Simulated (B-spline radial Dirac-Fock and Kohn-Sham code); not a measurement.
# Binding energies of Bk¹³⁺

System: berkelium as Bk¹³⁺, [Xe] 4f14 5d10 5f2 6s2 6p2; nuclear rms radius 5.8153 fm (A = 247).

These are calculated numbers from an atomic code on a B-spline grid; the model is relaxed Dirac-Fock hole states (ΔSCF) with Breit and QED corrections and a finite nucleus. Correlation and solid-state effects are left out. Energies are counted from the vacuum level.

All terms are in eV, carry their sign (relaxation lowers the binding energy) and add up to the binding energy; ⟨r⟩ is the mean radius of the orbital in the initial state.

```
subshell  −ε (Koopmans)  relaxation    Breit      QED  binding energy  ⟨r⟩ (bohr)
       K       132793.8     -103.62  -578.44  -309.86        131801.8       0.013
      L1        25706.7      -59.48   -73.88   -53.09         25520.2       0.052
      L2        24817.5      -65.76  -122.40    -5.57         24623.8       0.042
      L3        19816.4      -58.51   -62.48    -7.24         19688.2       0.053
      M1         6868.1      -31.36   -14.97   -12.45          6809.3       0.136
      M2         6462.6      -33.12   -25.15    -1.68          6402.6       0.127
      M3         5283.2      -29.18   -11.99    -1.97          5240.1       0.147
      M4         4653.3      -33.08   -10.87     0.85          4610.2       0.126
      M5         4423.3      -31.82    -7.20     0.29          4384.5       0.132
      N1         2026.7      -12.30    -3.57    -3.36          2007.4       0.293
      N2         1839.5      -12.55    -6.11    -0.36          1820.4       0.291
      N3         1519.5      -10.60    -2.49    -0.46          1505.9       0.327
      N4         1223.7      -10.98    -1.92     0.27          1211.1       0.322
      N5         1165.6      -10.43    -1.02     0.13          1154.3       0.333
      N6          775.4      -11.47    -0.14     0.26           764.0       0.318
      N7          759.8      -11.18     0.27     0.20           749.1       0.323
      O1          654.2       -3.24    -0.87    -0.87           649.2       0.600
      O2          575.0       -3.13    -1.45    -0.06           570.4       0.620
      O3          492.7       -2.44    -0.52    -0.09           489.7       0.690
      O4          371.6       -2.12    -0.31     0.09           369.3       0.745
      O5          358.6       -1.94    -0.11     0.05           356.6       0.768
    O6,7          227.1       -1.18     0.11     0.06           226.0       0.925
      P1          262.0       -0.48    -0.25    -0.25           261.0       1.170
    P2,3          219.7       -0.32    -0.23    -0.02           219.1       1.356
```

For the deepest level, K (1s), the Breit terms make up -0.439 % of the binding energy, QED -0.235 % and orbital relaxation -0.079 %.

Going to the tabulated ground configuration of the next ion removes an electron from P2,3 (6p), computed at 219.1 eV. NIST lists 240 ± 12 eV as the ionisation energy of this species (theoretical), +20.86 eV from the computed value. Where a p, d or f shell is open in either ion the computed value averages over both j values and all terms, while the table refers to the lowest levels; that difference holds spin-orbit splitting (largest in heavy or highly charged ions), term energies where several electrons share open shells, and correlation, and it can reach 10 % or more.
